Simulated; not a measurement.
Reactions of CHBBrNO, SMILES `N=C1OB1Br`.

Gas-phase electronic energies from the program, PBE0-D4/def2-TZVP geometries. CCSD(T)/CBS adds triple-zeta CCSD(T) − MP2 to the extrapolated MP2 energy (def2 sets, frozen cores). This one scheme is used for every species, atoms too. Open shells (•) are unrestricted, without spin–orbit coupling. Spin–orbit coupling would lower the free atoms: a little for B, C, O; clearly for Br. Bonds to Br are less sure, by a few kJ/mol each and by 10 to 20 or more in all where they break to atoms, as the def2 sets lack core-valence functions. Scalar relativity is left out up to krypton. One conformer a species, not always the lowest.

**Question.** Order these by ΔE at CCSD(T)/CBS, lowest first. (An estimate is asked.)
A. `N=C1OB1Br` + SiH₄ → `N=C1OB1[SiH3]` + HBr
B. `N=C1OB1Br` → B• + Br• + C• + H• + N• + O•
C. `N=C1OB1Br` + NH₃ → `N=C1OB1N` + HBr
D. `N=C1OB1Br` + H–F → `N=C1OB1F` + HBr

**Answer.** D (-48.6 kJ/mol), C (-36.8 kJ/mol), A (+77.7 kJ/mol), B (+2475.5 kJ/mol).

Largest T1 diagnostic: 0.017, for `N=C1OB1[SiH3]`.

Wall-clock times of runs on species here: PBE0-D4/def2-TZVP vibrational analysis (8 runs), 1.2 s to 2.1 min each. They ran on 2 threads of various AMD EPYC, Arm Neoverse and Intel Xeon processors (where recorded). Some shared hosts; development build.
